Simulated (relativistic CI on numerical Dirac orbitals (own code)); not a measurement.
## Lr LV: q coefficients and field-shift factors

Calculated at this level of theory: Dirac-Coulomb-Breit CI, separate exchange-only KLI orbitals for each configuration, derivatives by finite differences, unscaled Slater integrals, QED left out (own radial code, finite nucleus).

Configurations in the expansion (outside the closed core [Ar] 3d10 4p6): 4s²4d¹⁰4f³, 4s²4d¹⁰4f²5s, 4s²4d¹⁰4f²5p, 4s²4d¹⁰4f5s², 4s4d¹⁰4f⁴, 4s²4d¹⁰4f5s5p, 4s²4d¹⁰4f²5d, 4s²4d⁹4f²5s². Levels of other configurations are missing.

With x = (α/α₀)² − 1 an excitation energy changes as ω = ω₀ + qx; K = 2q/ω₀ is the relative enhancement. Terms are leading LS components, so labels can repeat. The field-shift factor is F = δν/δ⟨r²⟩ for the transition from the lowest level.

Lowest level 4s²4d¹⁰4f³ ⁴I°9/2.

| Level | ω₀ (cm⁻¹) | q (cm⁻¹) | K | F (GHz/fm²) |
| --- | --- | --- | --- | --- |
| 4s²4d¹⁰4f³ ²D°3/2 | 77390 | 3621 | 0.0936 | 3.45 |
| 4s²4d¹⁰4f³ ⁴G°5/2 | 125565 | 8999 | 0.143 | 6.39 |
| 4s²4d¹⁰4f³ ⁴I°11/2 | 206293 | 209900 | 2.04 | 42 |
| 4s²4d¹⁰4f³ ²G°9/2 | 245589 | 206200 | 1.68 | 43 |
| 4s²4d¹⁰4f³ ²K°13/2 | 270870 | 214200 | 1.58 | 45.5 |
| 4s²4d¹⁰4f³ ⁴F°5/2 | 275944 | 212300 | 1.54 | 45 |
| 4s²4d¹⁰4f³ ⁴S°3/2 | 278205 | 213500 | 1.53 | 45.2 |
| 4s²4d¹⁰4f³ ²G°7/2 | 278666 | 210500 | 1.51 | 44.9 |
| 4s²4d¹⁰4f³ ²L°15/2 | 305745 | 210300 | 1.38 | 46.5 |
| 4s²4d¹⁰4f³ ⁴G°7/2 | 314378 | 218600 | 1.39 | 47.6 |
| 4s²4d¹⁰4f³ ⁴D°1/2 | 336694 | 211900 | 1.26 | 47.5 |
| 4s²4d¹⁰4f³ ⁴D°5/2 | 337078 | 209500 | 1.24 | 47 |
| 4s²4d¹⁰4f³ ²I°11/2 | 337825 | 209800 | 1.24 | 47.4 |

At this charge energies of transitions that change n are usually good to better than 1 %, and those within a shell (Δn = 0) to a few per cent.
